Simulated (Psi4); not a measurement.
Input for Psi4:
```
memory 2 GB

molecule mol {
-1 1
  O     0.054905    0.780938   -0.032516
  O     0.039871   -0.675866   -0.028069
  H    -0.758214   -0.840575    0.484680
}

set basis cc-pvtz
set reference rhf
set freeze_core true

energy('mp2')
print_variables()
```

Give the nuclear repulsion energy that Psi4 1.11 prints for this geometry.

29.8877 Eh

Estimate the number of basis functions that MP2/cc-pVTZ returns for this input.

74

The nuclear repulsion energy depends only on the geometry, and the number of basis functions only on the atoms and the basis set. Neither depends on the method.
